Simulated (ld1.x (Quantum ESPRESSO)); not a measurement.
# Scattering properties, TM potential for titanium (Ti)

| Item | Value |
| --- | --- |
| Element | titanium |
| Generator | ld1.x (Quantum ESPRESSO) 7.5 |
| Type | norm-conserving Troullier–Martins (Kleinman–Bylander form) |
| Functional | LDA (PZ) |
| Relativity | fully relativistic |
| Frozen core | [Ar] |
| Valence charge | 4 |
| Reference configuration | 3d2 4s2 4p0 |
| Partial waves | 4p (bound, empty): rc 3.80 bohr; 3d (bound): rc 2.05 bohr; 4s (bound): rc 2.90 bohr |
| Local potential | the s channel |
| Core correction | Bessel-smoothed model core inside 2.10 bohr |

Open shells are filled in proportion to 2j + 1 (rel_dist='average').

The phase is arctan(r·u′/u) with u = r·R(r), unwrapped; energies in Ry, scanned from -2 to 5 Ry. A pole is an energy at which the radial function vanishes at the test radius. The pseudo phase is shifted by a multiple of π to meet the all-electron one at the reference energy, and phase errors are pseudo minus all-electron; the curves can meet again beyond the range given. Levels narrower than the energy grid can be missing from the lists of poles.

```
channel  radius (bohr)  reference energy (Ry)  poles, all-electron  poles, pseudo  unbroken range about the reference energy with phases within 0.05 rad  phase error 1 Ry above the reference energy (rad)
      s           4.12                  -0.34           0.07, 3.04     0.07, 2.58                                                              below 0.9                                             -0.016
   p1/2           4.12                  -0.11           0.56, 3.59     0.55, 3.57                                                              below 1.5                                             -0.007
   p3/2           4.12                  -0.11           0.57, 3.61     0.56, 3.54                                                              below 1.5                                             -0.008
   d3/2           4.12                  -0.33    -0.29, 1.50, 4.52    -0.29, 1.79                                                              below 0.2                                             +0.297
   d5/2           4.12                  -0.33    -0.29, 1.50, 4.53    -0.29, 1.80                                                              below 0.2                                             +0.295
```

Phases in the p1/2 channel:

```tsv
E (Ry)	all-electron	pseudo
-2.00	1.385	1.385
-1.52	1.352	1.351
-1.04	1.290	1.289
-0.56	1.116	1.115
-0.08	-0.455	-0.455
0.40	-1.496	-1.498
0.88	-1.675	-1.681
1.36	-1.863	-1.891
1.84	-2.891	-3.228
2.32	-4.402	-4.443
2.80	-4.600	-4.612
3.28	-4.678	-4.682
3.76	-4.729	-4.729
4.24	-4.777	-4.772
4.72	-4.842	-4.825
```

The calculation behind this took 5.2 s (wall time) on one thread (processor not recorded).
